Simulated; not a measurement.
Reaction (ligand exchange at a Ga–O bond): `[OH][Ga]([Br])[O][SiH3]` + CH₃OH → `C[O][Ga]([OH])[Br]` + `O[SiH3]`

Computed with an electronic-structure code on PBE0-D4/def2-TZVP structures; ΔE is electronic, products minus reactants. CBS: MP2 limit from def2 TZ/QZ plus the TZ coupled-cluster correction, frozen cores. This one scheme is used for every species. DFT in def2-TZVPP. HSE06 is defined as in plane-wave codes. For Br, Ga outer-core shells are correlated without core-valence functions, which leaves a few kJ/mol of doubt a bond. Scalar relativity is left out up to krypton. One conformer a species, not always the lowest.

```json
{"level": "LDA (SPW92)", "ΔE (kJ/mol)": "8.3"}
{"level": "r2SCAN-D4", "ΔE (kJ/mol)": "14.4"}
{"level": "HSE06-D4", "ΔE (kJ/mol)": "16.5"}
{"level": "ωB97M-V", "ΔE (kJ/mol)": "16.2"}
{"level": "HF/def2-TZVPP", "ΔE (kJ/mol)": "24.9"}
{"level": "MP2/def2-TZVPP", "ΔE (kJ/mol)": "16.5"}
{"level": "CCSD(T)/def2-TZVPP", "ΔE (kJ/mol)": "17.6"}
{"level": "CCSD/CBS(def2)", "ΔE (kJ/mol)": "18.2"}
```

Task: What does CCSD(T)/CBS give? (An estimate is asked.)

Result: the program gave: +16.9 kJ/mol. The listed levels differ from it by -8.6, -2.5, -0.4, -0.7, 8.0, -0.4, 0.7, 1.3 kJ/mol.

Largest T1 diagnostic among the species: 0.012.

In def2-TZVPP, CCSD(T) changes the Hartree–Fock value by −7.3 kJ/mol (the triples alone add −1.3 kJ/mol) and MP2 changes it by −8.4 kJ/mol. From BLYP to BHLYP (50 % exact exchange), in def2-TZVPP and without D4, ΔE moves by +7.3 kJ/mol.

CCSD(T)/CBS has its own doubt, a few kJ/mol and more with outer-core shells, so smaller differences from it don't rank the levels.

Wall times of runs on species here (6 to 9 atoms): PBE0-D4/def2-TZVPP single point (4 runs), 1 to 11 s each on 2 threads; PBE0-D4/def2-TZVP vibrational analysis (4 runs), 22 s to 9.2 min each on 2 threads, plus one NVIDIA H100 GPU for 2 of the runs. The processor was AMD EPYC 7R13 (where recorded). Some hosts and some GPUs were shared, so the times are rough. The program was a development build.
